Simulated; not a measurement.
The gradient vanishes at this geometry of CH4N (point group Cs).

```xyz
6

C     -0.6695     0.0500    -0.1148
N      0.6874    -0.0505     0.1957
H     -1.2738    -0.8417     0.0431
H     -1.1316     1.0256     0.0260
H      1.2576     0.7446    -0.0827
H      1.1302    -0.9278    -0.0674
```
Charge 0, spin multiplicity 2.

**Question.** Is this stationary point a minimum or a saddle point for PBE-D3(BJ)/def2-TZVP, unrestricted as run? Give the evidence from the Hessian.

**Answer.** Minimum. Harmonic wavenumbers (cm⁻¹): 438, 576, 674, 913, 1209, 1284, 1430, 1598, 3085, 3195, 3444, 3546. The finite-difference Hessian keeps the D3 coordination weights fixed. At this point <S²> = 0.75.
